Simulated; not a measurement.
One change: `O[SiH]1C[SiH2]O1` becomes `F[SiH]1C[SiH2]O1`.

PBE0-D4/def2-TZVP geometries, multiplicity 1. Each molecule was computed in one conformer, which needn't be the lowest.

```csv
property,`O[SiH]1C[SiH2]O1`
LUMO energy (ωB97M-V/def2-TZVPP) / eV,1.64
HOMO–LUMO gap (B3LYP/def2-TZVPP) / eV,7.63
HOMO–LUMO gap (PBE/def2-TZVPP) / eV,5.93
HOMO energy (B3LYP/def2-TZVPP) / eV,-7.86
HOMO energy (ωB97M-V/def2-TZVPP) / eV,-10.26
HOMO energy (PBE0/def2-TZVPP) / eV,-8.07
```

(1) What does the change do to each property? (Estimate.)

## Answers

(1) Computed: 
```
                             property  `F[SiH]1C[SiH2]O1`  shift
LUMO energy (ωB97M-V/def2-TZVPP) / eV                1.42  -0.22
HOMO–LUMO gap (B3LYP/def2-TZVPP) / eV                7.78   0.15
  HOMO–LUMO gap (PBE/def2-TZVPP) / eV                6.08   0.15
  HOMO energy (B3LYP/def2-TZVPP) / eV               -8.24  -0.38
HOMO energy (ωB97M-V/def2-TZVPP) / eV              -10.64  -0.38
   HOMO energy (PBE0/def2-TZVPP) / eV               -8.46  -0.39
```

With PBE0 the HOMO falls by 0.39 eV and the LUMO falls by 0.24 eV, so the gap widens by about 0.15 eV. PBE moves the HOMO by -0.39 eV and ωB97M-V by -0.38 eV.

B3LYP here is the variant with VWN-RPA as its local correlation; programs differ in this.

Positive LUMOs are unbound, so they and the gaps depend on the basis.

Wall times of runs on species here (10 to 11 atoms): PBE0-D4/def2-TZVPP single point (2 runs), 2.1 to 2.5 s each; wB97M-V/def2-TZVPP single point (2 runs), 8.5 to 9.5 s each; PBE0-D4/def2-TZVP relaxation (2 runs), 19 to 23 s each. They ran on 4 threads of Arm Neoverse V2. The hosts were shared, so the times are rough. The program was a development build.
